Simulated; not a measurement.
Consider the ligand exchange at a Y–C bond: `[CH3][Y]([F])[Cl]` + HCl → `[F][Y]([Cl])[Cl]` + CH₄.

Gas-phase electronic energies from the program, PBE0-D4/def2-TZVP geometries. CCSD(T)/CBS adds triple-zeta CCSD(T) − MP2 to the extrapolated MP2 energy (def2 sets, frozen cores). This one scheme is used for every species. Functionals use def2-TZVPP. B3LYP here is the variant with VWN-RPA as its local correlation; programs differ in this. def2 core potentials past Kr. For Y outer-core shells are correlated without core-valence functions, which leaves a few kJ/mol of doubt a bond.

```tsv
level	ΔE (kJ/mol)
LDA (SPW92)	-244.9
revPBE-D4	-249.5
BLYP-D4	-255.0
B97M-V	-264.2
B3LYP-D4	-259.9
ωB97M-V	-256.3
LC-ωPBE	-257.1
HF/def2-QZVPP	-280.6
```

**Question.** What does CCSD(T)/CBS give? (Estimate.)

**Answer.** Computed: -256.9 kJ/mol. The listed levels differ from it by 12.0, 7.4, 1.9, -7.3, -3.0, 0.6, -0.2, -23.7 kJ/mol.

**Question.** What do rigid-rotor, harmonic-oscillator terms from PBE0-D4/def2-TZVP frequencies (298.15 K, 1 bar) make of the CCSD(T)/CBS value? (Best estimate.)

**Answer.** Computed: ΔZPE = +15.3 kJ/mol, ΔH = -244.2 kJ/mol, ΔS = -46 J/(mol·K), ΔG = -230.4 kJ/mol. Modes under 50 cm⁻¹ make the entropy rough.

Largest T1 diagnostic among the species: 0.013.

In def2-TZVPP, CCSD(T) changes the Hartree–Fock value by +27.0 kJ/mol (the triples alone add +1.6 kJ/mol) and MP2 by +22.0 kJ/mol. Leaving LDA and LC-ωPBE aside and taking each functional with its dispersion term where it has one, the values, not all of them listed here, spread over 19.5 kJ/mol, from BHLYP-D4 to revPBE-D4. LDA lies +5.1 kJ/mol from PBE without D4.

Wall times of runs on species here (2 to 7 atoms): revPBE-D4/def2-TZVPP single point (4 runs), 0.2 to 3.9 s each; BHLYP-D4/def2-TZVPP single point (4 runs), 0.25 to 5.5 s each; B97M-V/def2-TZVPP single point (4 runs), 0.7 to 14 s each; PBE0-D4/def2-TZVP vibrational analysis (4 runs), 1.5 to 95 s each. They ran on 2 to 4 threads of AMD EPYC 7R13 or Arm Neoverse V2 (where recorded). Some hosts were shared with other jobs. The program was a development build.
